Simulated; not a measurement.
Input:

Input:
```yaml
crystal:
  periodic: [false, false, false]
  atoms:
    - {symbol: Ag, position_ang: [-0.00000000, -0.00000000, -0.67107165]}
    - {symbol: Cl, position_ang: [0.00000000, 0.00000000, 1.85531575]}
basis:
  gaussian:
    orbitals: def2-TZVPD
hamiltonian:
  xc: {name: wB97M-V}
magnetization: {spin_polarized: true, initial_magnetization: 2}
output: {forces: true}
```

Task: What final total energy does it print?

Result: -607.02514 Eh (wB97M-V/def2-TZVPD). The basis has 86 functions.

This is the unrestricted triplet set in the input (⟨S²⟩ = 2.006), an excited state: the ground state of AgCl is a closed-shell singlet. The energy leaves out the Ag core electrons, which the def2 effective core potential replaces.
